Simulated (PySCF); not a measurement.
Trends in electronic spectra. Level of theory: PySCF 2.14.0, density-fitted response routines, TDDFT B3LYP/def2-SVPD, vertical, gas phase, core orbitals frozen in the response. Geometries: PBE0-D3(BJ)/def2-SVP; one conformer of each isolated species. Triplets are in the Tamm–Dancoff approximation. Atoms past krypton carry core potentials; spin–orbit coupling is left out.

Question: Rank by computed HOMO energy, highest first.
A. `CC#[N]->[Cu][SiH3]`
B. `C#[C][InH2]`
C. `N#CB(P)Cl`
D. `CC[N]=[Nb]([OH])([OH])[OH]`

Answer: A (-5.64 eV), D (-6.90 eV), B (-7.52 eV), C (-8.03 eV).

| SMILES | HOMO (eV) | LUMO (eV) | T1 (eV) | f (S1) | α (au) | first f ≥ 0.01 (nm) | S1 mainly |
| --- | --- | --- | --- | --- | --- | --- | --- |
| CC#[N]->[Cu][SiH3] | -5.64 | -1.23 | 3.41 | 0.017 | 97.8 | 338 | H→L/L+1 (≥94%) |
| CC[N]=[Nb]([OH])([OH])[OH] | -6.90 | -0.70 | 4.29 | 0.001 | 90.5 | 223 | H→L+1 (64%) |
| [H][In]([H])[C]#C | -7.52 | -2.31 | 3.97 | 0.000 | 60.3 | 256 | H→L (99%) |
| N#CB(P)Cl | -8.03 | -3.23 | 3.21 | 0.080 | 72.9 | 299 | H→L (90%) |

H and L stand for HOMO and LUMO. A slash joins orbitals within 0.01 eV of each other, whose weights are summed (≥ marks a lower bound).

- `CC#[N]->[Cu][SiH3]`: for S1 the Löwdin share of copper is 39% in HOMO and 14% in LUMO.
- `CC[N]=[Nb]([OH])([OH])[OH]`: for S1 the Löwdin share of niobium is 17% in HOMO and 58% in LUMO+1.
- `[H][In]([H])[C]#C`: Löwdin shares by element: HOMO carbon 73%, indium 10%, hydrogen 6% or more; LUMO indium 64%, carbon 20%, hydrogen 7% or more.
- `N#CB(P)Cl`: Löwdin shares by element: HOMO phosphorus 59%, boron 14%, chlorine 10%, hydrogen 6% or more; LUMO boron 36%, carbon 16%, nitrogen 16%, chlorine 14% (atoms not listed hold the other 18%).

Run times: 4 timed runs behind this (TDDFT B3LYP/def2-SVPD; inputs of 6 to 15 atoms) needed 21 s to 4.7 min of wall time each, on one thread of Arm Neoverse V1 or Intel Xeon Platinum 8259CL (where recorded). Some hosts were shared, so the times are rough.
